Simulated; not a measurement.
Molecule: H4O2 (charge +1, doublet). It need not be the lowest isomer of its formula. SMILES: [OH3+].[OH]
Structure (B3LYP-D3(BJ)/def2-TZVP minimum search):
```xyz
6

O     -1.1516    -0.0702     0.1397
H     -0.0897    -0.0508    -0.0059
H     -1.4965     0.6298     0.7235
H     -1.5405    -0.9373     0.3526
O      1.3123     0.1595    -0.1707
H      1.8413    -0.3556    -0.8223
```
Charge +1, spin multiplicity 2.

Computed values are from the program. Cores are frozen in the correlated levels unless marked. UHF or UKS for open shells. No spin-orbit coupling. Non-relativistic. Basis-set limits of correlation are two-point, X^-3; Hartree-Fock from the larger set. The bracket is a focal-point correction in the basis named.

```yaml
vertical ionisation energy (to the triplet): 20.15 eV at RI-MP2/CBS(aug-cc-pVTZ,aug-cc-pVQZ)+[CCSD(T)-MP2]/aug-cc-pVTZ
vertical electron affinity (to the singlet; negative means unbound): 8.66 eV at RI-MP2/CBS(aug-cc-pVTZ,aug-cc-pVQZ)+[CCSD(T)-MP2]/aug-cc-pVTZ
total_energy: -152.3634 Eh at RI-MP2/CBS(aug-cc-pVTZ,aug-cc-pVQZ)+[CCSD(T)-MP2]/aug-cc-pVTZ
T1 diagnostic: 0.009 at CCSD/aug-cc-pVTZ
```
